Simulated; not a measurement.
All-electron atom: Fr3+ in [Hg] 6p(1/2: 1, 3/2: 3).

Method: Dirac Kohn-Sham, relativistic LDA (MacDonald-Vosko exchange, VWN5 correlation), spin-unpolarised, spherical densities, finite nucleus; Fermi nuclear charge, rms radius 5.6951 fm; computed with a radial shooting solver on a logarithmic mesh with Libxc functionals.

Energy parts (eV):
| part | energy |
|---|---|
| total | -659842.13 |
| kinetic | 781990.64 |
| electron-nucleus | -1680013.71 |
| Hartree | 248078.25 |
| exchange-correlation | -9897.31 |

Orbitals (lengths in bohr, moments of r in powers of bohr; <r^-3> diverges for s and p1/2):
| orbital | occ. | eigenvalue (eV) | <r> | <r^-3> |
|---|---|---|---|---|
| 1s1/2 | 2 | -100364.4 | 0.01488 | - |
| 2s1/2 | 2 | -18387.01 | 0.06176 | - |
| 2p1/2 | 2 | -17720.12 | 0.05034 | - |
| 2p3/2 | 4 | -14854.53 | 0.05984 | 28580 |
| 3s1/2 | 2 | -4559.455 | 0.1605 | - |
| 3p1/2 | 2 | -4252.643 | 0.1511 | - |
| 3p3/2 | 4 | -3601.641 | 0.1683 | 6923 |
| 3d3/2 | 4 | -3099.535 | 0.1455 | 1228 |
| 3d5/2 | 6 | -2962.976 | 0.1507 | 975.7 |
| 4s1/2 | 2 | -1123.743 | 0.3513 | - |
| 4p1/2 | 2 | -987.1873 | 0.3505 | - |
| 4p3/2 | 4 | -822.1247 | 0.3860 | 1767 |
| 4d3/2 | 4 | -599.7843 | 0.3856 | 289.7 |
| 4d5/2 | 6 | -568.8843 | 0.3966 | 224.3 |
| 4f5/2 | 6 | -276.7905 | 0.3944 | 52.90 |
| 4f7/2 | 8 | -269.1764 | 0.4001 | 49.84 |
| 5s1/2 | 2 | -248.0713 | 0.7519 | - |
| 5p1/2 | 2 | -197.5846 | 0.7898 | - |
| 5p3/2 | 4 | -161.8616 | 0.8723 | 379.5 |
| 5d3/2 | 4 | -88.5685 | 1.013 | 47.95 |
| 5d5/2 | 6 | -83.5534 | 1.045 | 36.52 |
| 6s1/2 | 2 | -54.8168 | 1.710 | - |
| 6p1/2 | 1 | -41.2726 | 1.923 | - |
| 6p3/2 | 3 | -35.7168 | 2.132 | 58.53 |

The highest occupied level is 6p3/2 at -35.717 eV. The electron density at the nucleus is 4.019e+06 e/bohr^3.

Time and hardware: the run behind this needed 0.23 s (wall time) on one thread (processor not recorded).
